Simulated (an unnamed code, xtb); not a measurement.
One start relaxed at several levels (xtb for GFN2-xTB, else the unnamed code in def2-TZVP; the unnamed code runs restricted): C2H9NSi2, drawn as NC[SiH2]C[SiH].

```xyz
14

C      0.0058    -0.9106     1.3275
Si     0.8418     0.3492     0.2252
C     -0.4165     1.1011    -0.9315
Si     0.4166     2.3647    -2.0238
N     -0.5785    -1.9726     0.5178
H      0.7512    -1.3320     2.0366
H     -0.7932    -0.3977     1.9038
H      1.4345     1.4051     1.0591
H      1.8985    -0.3105    -0.5562
H     -1.2148     1.5934    -0.3391
H     -0.8618     0.3044    -1.5621
H     -0.5775     2.9540    -2.9327
H     -1.1075    -2.6059     1.1600
H      0.2010    -2.5424     0.1155
```
Charge 0, spin multiplicity 1.

Saddle points are followed down their imaginary modes. Bonds are judged by distance (1.2 times the sum of covalent radii, 1.32 for bridging hydrogen, 1.5 where pieces are held stiffly; atoms across a flat four-ring of two O, N, S or halogen bridges, and doubly bridged s-block atoms, are not joined).

```csv
level,first stationary point,lowering from it (kcal/mol),final structure,point group,C–N bonds (Å),C–Si bonds (Å),Si–Si bonds (Å),lowest mode (cm⁻¹),"rough cost (core-s, shared machine)"
GFN2-xTB,"first-order saddle, 42i cm⁻¹",1.8,same bonds,C1,1.458,1.896 to 1.909,-,9,-
PBE,minimum,0.0,"formed Si–Si, Si–H (bonds: 4 C–H, 1 C–N, 3 C–Si, 2 H–N, 4 H–Si, 1 Si–Si)",C1,1.466,1.832 to 1.978,2.523,78,600
PBE0,minimum,0.0,"formed Si–Si, Si–H (bonds: 4 C–H, 1 C–N, 3 C–Si, 2 H–N, 4 H–Si, 1 Si–Si)",C1,(withheld),(withheld),(withheld),80,1000
```

Question: Estimate the withheld PBE0 entries.

Answer: 
- PBE0, C–N bonds (Å): 1.454
- PBE0, C–Si bonds (Å): 1.822 to 1.959
- PBE0, Si–Si bonds (Å): 2.511

GFN2-xTB: Another start of this set ends 48.3 kcal/mol lower at this level (C[SiH2]/C=N/[SiH3]; C1).
PBE: Another start of this set ends 36.7 kcal/mol lower at this level (CC[Si@H]1N[SiH2]1; C1).
PBE0: Another start of this set ends 38.9 kcal/mol lower at this level (CC[Si@H]1N[SiH2]1; C1).
